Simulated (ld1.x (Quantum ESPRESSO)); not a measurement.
# Transferability test, PAW potential for uranium (U)

ld1.x (Quantum ESPRESSO) 7.5 input, shortened:

```
&input
   title='U', zed=92., rel=1, dft='PBE', iswitch=3,
   config='[Rn] 5f3 6d0 7s0 7p0'
 /
 &inputp
   pseudotype=3, lpaw=.true., tm=.true., lloc=-2, rcloc=2.64,
   nlcc=.true., new_core_ps=.true.,
   which_augfun='BESSEL', rmatch_augfun=1.15
 /
8
6S  1  0   2.00   0.00  1.85  2.15  0.0
7S  2  0   0.00   0.00  1.85  2.15  0.0
6P  2  1   6.00   0.00  2.60  3.30  0.0
7P  3  1   0.00   0.00  2.60  3.30  0.0
6D  3  2   0.00   0.00  2.85  3.35  0.0
6D  3  2   0.00  -1.15  2.85  3.35  0.0
5F  4  3   3.00   0.00  1.30  1.75  0.0
5F  4  3   0.00   0.60  1.30  1.75  0.0
 &test
   configts(1)='5f3 6s2 6p6 6d0 7s0 7p0'
 /
```

Energies are relative to the spin-unpolarised reference configuration 5f3 6s2 6p6 6d0 7s0 7p0; without spin polarisation the order of configurations can differ from experiment.

```
      valence configuration  charge  ΔE all-electron (eV)  error AE − PS (meV)
    5f3 6s2 6p6 6d1 7s2 7p0       0               -36.900                  +57
    5f3 6s2 6p6 6d1 7s1 7p0      +1               -30.194                  +33
    5f3 6s2 6p6 6d1 7s0 7p0      +2               -18.146                 +9.2
    5f3 6s2 6p6 6d1 7s0 7p1      +1               -26.196                 -2.1
    5f4 6s2 6p6 6d1 7s0 7p0      +1               -28.928                  -68
    5f4 6s2 6p6 6d0 7s2 7p0       0               -37.003                  -37
5f3 6s2 6p6 6d1.5 7s1.5 7p0       0               -35.929                  +48
```

Time and hardware: the run behind this took 2.9 s on one thread (processor not recorded).
